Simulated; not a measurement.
Reactions of CH5B2NO (`BB(O)N=C`).

Gas-phase electronic energies from the program, PBE0-D4/def2-TZVP geometries. CCSD(T)/CBS adds triple-zeta CCSD(T) − MP2 to the extrapolated MP2 energy (def2 sets, frozen cores). This one scheme is used for every species, atoms too. Functionals use def2-TZVPP. Open shells (•) are unrestricted, without spin–orbit coupling. Spin–orbit coupling would lower the free atoms: a little for B, C, O. For Br outer-core shells are correlated without core-valence functions, so the limit isn't a true one: a few kJ/mol of doubt a bond, and 10 to 20 or more in all where bonds break to atoms. Scalar relativity is left out up to krypton. One conformer a species, not always the lowest.

| reaction | CCSD(T)/CBS(def2) (kJ/mol) |
| --- | --- |
| `BB(O)N=C` + NH₃ → `BB(N)O` + `C=N` | -38 |
| `BB(O)N=C` + H₂S → `BB(O)S` + `C=N` | ? |
| `BB(O)N=C` → 2 B• + C• + 5 H• + N• + O• | 3920 |
| `BB(O)N=C` + NH₃ → `C=NB(N)O` + BH₃ | -109 |
| `BB(O)N=C` + HBr → `BB(O)Br` + `C=N` | -34 |
| `BB(O)N=C` + H–F → `C=NB(O)F` + BH₃ | -154 |
| `BB(O)N=C` + H₂ → `BBO` + `C=N` | ? |
| `BB(O)N=C` + CH₄ → `BB(C)O` + `C=N` | 70 |

Problem. Fill in the missing values. (Estimate.)

Solution. Computed: `BB(O)N=C` + H₂S → `BB(O)S` + `C=N`: -5.2 kJ/mol; `BB(O)N=C` + H₂ → `BBO` + `C=N`: +48.1 kJ/mol.

Largest T1 diagnostic: 0.014, for `BB(O)N=C`.

Wall-clock times of runs on species here (2 to 10 atoms): PBE0-D4/def2-TZVPP single point (16 runs), 0.05 to 3.7 s each; PBE0-D4/def2-TZVP vibrational analysis (16 runs), 0.15 s to 2 min each. They ran on 2 threads of various AMD EPYC, Arm Neoverse and Intel Xeon processors (where recorded). Some hosts were shared, so the times are rough. The program was a development build.
